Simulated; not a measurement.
V, quartet.

The input:
Input:
```yaml
crystal:
  periodic: [false, false, false]
  atoms:
    - {symbol: V, position_ang: [0.00000000, 0.00000000, 0.00000000]}
basis:
  gaussian:
    orbitals: cc-pVDZ
hamiltonian:
  xc: hf
magnetization: {spin_polarized: true, initial_magnetization: 3}
```

Task: What does this run give for the number of basis functions, <S^2>?

Result: 
```yaml
number_of_basis_functions: 43
"<S^2>": 3.762
```
